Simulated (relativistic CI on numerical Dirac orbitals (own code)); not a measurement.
## Cf49+: sensitivity of the levels to the model

Base calculation: Dirac-Coulomb-Breit CI, separate exchange-only KLI orbitals for each configuration, QED by a radiative potential, unscaled Slater integrals.

CI space (outside the closed core [Ar] 3d10): 4s²4p⁶4d¹⁰4f³, 4s²4p⁶4d⁹4f⁴, 4s²4p⁶4d¹⁰4f²5s, 4s²4p⁵4d¹⁰4f⁴, 4s²4p⁶4d¹⁰4f²5p, 4s²4p⁶4d¹⁰4f5s², 4s4p⁶4d¹⁰4f⁴, 4s²4p⁶4d⁹4f³5s, 4s²4p⁶4d¹⁰4f5s5p, 4s²4p⁶4d¹⁰4f²5d, 4s²4p⁶4d⁹4f²5s², 4s²4p⁶4d¹⁰4f²6s, 4s4p⁶4d¹⁰4f²5s². Levels of other configurations are missing.

Variants: (1) Breit term removed. Shifts of the energy above 4s²4p⁶4d¹⁰4f³ ⁴I°9/2, in cm⁻¹, for the lowest level and the first level of each name with at least 55 % of one term (blank where a level changes its place among those of its configuration and J or its character, or is not in the variant):

```
                Level    Base    Δ(1)
 4s²4p⁶4d¹⁰4f³ ⁴I°9/2       0       0
4s²4p⁶4d¹⁰4f³ ⁴I°11/2  152540   +6106
 4s²4p⁶4d¹⁰4f³ ⁴F°5/2  214195   +2990
 4s²4p⁶4d¹⁰4f³ ⁴G°7/2  247940   +2994
 4s²4p⁶4d¹⁰4f³ ⁴D°1/2  269491   +2649
4s²4p⁶4d¹⁰4f³ ⁴I°13/2  334766  +12160
4s²4p⁶4d¹⁰4f³ ²H°11/2  379386  +11641
 4s²4p⁶4d¹⁰4f³ ²D°5/2  410971   +8797
 4s²4p⁶4d¹⁰4f³ ²P°1/2  429404   +7849
4s²4p⁶4d¹⁰4f³ ²I°13/2  435049  +13901
4s²4p⁶4d¹⁰4f³ ²L°17/2  442792  +17279
```

At this charge energies of transitions that change n are usually good to better than 1 %, and those within a shell (Δn = 0) to a few per cent.

Ionisation energy from the two ground configurations alone: base 2620.46 eV; Breit term removed 2621.46 eV. The NIST ASD value (theoretical) is 2580 eV.

LS names give the leading component of a level, which can be under half, so a name can repeat, a term be missing and a line seem to break the LS rules.

Cost: of two timed runs behind this, the shorter took 1.4 s of wall time and the longer 1.6 s, on one thread (processor not recorded).
